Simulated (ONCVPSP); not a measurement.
Scattering properties, ONCV potential for Al (Z = 13)

aluminium, optimised norm-conserving Vanderbilt (ONCV), made with ONCVPSP 4.0.1 (PW91, non-relativistic). Core [Ne], reference 3s2 3p1. Waves: 3s: rc 1.90 bohr, ncon 5, nbas 9, qcut 3.3 1/bohr, 2 projectors, debl 1.3 Ha; 3p: rc 2.35 bohr, ncon 4, nbas 7, qcut 3.4 1/bohr, 1 projector. Local part: polynomial inside 1.55 bohr (lpopt 5, dvloc0 0 Ha). Core correction: Teter function, fcfact 4.5, rcfact 1.7.

The phase is arctan(r·R′/R) of the radial function R(r), unwrapped; energies in Ha, scanned from -2 to 5 Ha. A pole is an energy at which the radial function vanishes at the test radius. The pseudo phase is shifted by a multiple of π to meet the all-electron one at the reference energy, and phase errors are pseudo minus all-electron; the curves can meet again beyond the range given. Levels narrower than the energy grid can be missing from the lists of poles.

| channel | radius (bohr) | reference energy (Ha) | poles, all-electron | poles, pseudo | unbroken range about the reference energy with phases within 0.05 rad | phase error 1 Ha above the reference energy (rad) |
| --- | --- | --- | --- | --- | --- | --- |
| s | 1.93 | -0.29 | 1.76 | 1.75, 3.04 | below 2.5 | -0.000 |
| p | 2.39 | -0.10 | 1.04 | 0.93, 3.24 | below 1.1 | -0.028 |

Note: no bound ghost flagged; GHOST(+) flagged for s at 81.4 eV.

Phases in the p channel:

```
E (Ha)  all-electron  pseudo
 -1.98         1.279   1.273
 -1.62         1.228   1.223
 -1.26         1.146   1.141
 -0.90         0.992   0.985
 -0.54         0.603   0.595
 -0.18        -0.414  -0.415
  0.18        -1.142  -1.145
  0.54        -1.401  -1.413
  0.90        -1.532  -1.560
  1.26        -1.627  -1.697
  1.62        -1.724  -1.982
  1.98        -1.872  -3.710
  2.34        -2.250  -4.453
  2.70        -3.551  -4.605
  3.06        -4.275  -4.682
  3.42        -4.475  -4.740
  3.78        -4.566  -4.799
  4.14        -4.621  -4.877
  4.50        -4.661  -5.023
  4.86        -4.692  -5.511
```

Timing: the ONCVPSP run behind this took 2.3 s of wall time on one thread (processor not recorded).
